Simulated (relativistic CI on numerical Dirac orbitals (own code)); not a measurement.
Lr⁵¹⁺: q coefficients and field-shift factors

Calculated at this level of theory: Dirac-Coulomb-Breit CI, KLI orbitals optimised for each configuration, derivatives by finite differences, unscaled Slater integrals, QED left out (own radial code, finite nucleus).

CI space (outside the closed core [Kr] 4d10): 4f⁶, 4f⁵5s, 4f⁴5s². Levels of other configurations are missing.

With x = (α/α₀)² − 1 an excitation energy changes as ω = ω₀ + qx; K = 2q/ω₀ is the relative enhancement. Terms are leading LS components, so labels can repeat. The field-shift factor is F = δν/δ⟨r²⟩ for the transition from the lowest level.

Lowest level 4f⁶ ³P0.

| Level | ω₀ (cm⁻¹) | q (cm⁻¹) | F (GHz/fm²) |
| --- | --- | --- | --- |
| 4f⁶ ⁵D1 | 171231 | 200300 | 40 |
| 4f⁶ ⁵D2 | 243138 | 223200 | 46.9 |
| 4f⁶ ³H6 | 244870 | 190600 | 42 |
| 4f⁶ ³F3 | 272427 | 218300 | 47.4 |
| 4f⁶ ⁵G4 | 293360 | 220100 | 48.7 |
| 4f⁶ ³H5 | 297410 | 215800 | 48.2 |
| 4f⁶ ⁷F0 | 370032 | 397300 | 80.6 |
| 4f⁶ ⁷F2 | 384578 | 370200 | 76.8 |
| 4f⁶ ⁵G6 | 408567 | 393400 | 82.1 |
| 4f⁶ ⁷F3 | 415914 | 396500 | 82.5 |
| 4f⁶ ⁷F1 | 434076 | 411700 | 85.7 |
| 4f⁶ ³K7 | 436908 | 385000 | 82 |
| 4f⁶ ⁷F4 | 437429 | 401000 | 84.3 |

At this charge energies of transitions that change n are usually good to better than 1 %, and those within a shell (Δn = 0) to a few per cent.

**Question.** Which transition from the lowest level has the largest |K|?

**Answer.** 4f⁶ ⁵D1 at 171231 cm⁻¹, K = 2.34.
